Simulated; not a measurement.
Species: Es55+. Configuration: [Kr] 4d8 (the NIST ground configuration). Method: Dirac Kohn-Sham, BLYP, spin-unpolarised, spherical densities, finite nucleus; open shells fill j = l - 1/2 first; Fermi nuclear charge, rms radius 5.85 fm (estimated from 0.836 A^(1/3) + 0.57 fm); computed with a radial shooting solver on a logarithmic mesh with Libxc functionals.

Spin-orbit splittings of the eigenvalues, e(l+1/2) - e(l-1/2), with zeta = 2 splitting/(2l+1) and mean radii in bohr:

shell  occ.  splitting (eV)  zeta (eV)  <r> j=l-1/2  <r> j=l+1/2
2p        6            5552       3701      0.04024      0.05146
3p        6            1330      886.8       0.1219       0.1411
3d       10           258.9      103.5       0.1211       0.1267
4p        6           429.7      286.4       0.2613       0.2908
4d        8           83.65      33.46       0.2782       0.2861

Timing: the run behind this took 0.09 s of wall time on one thread (processor not recorded).
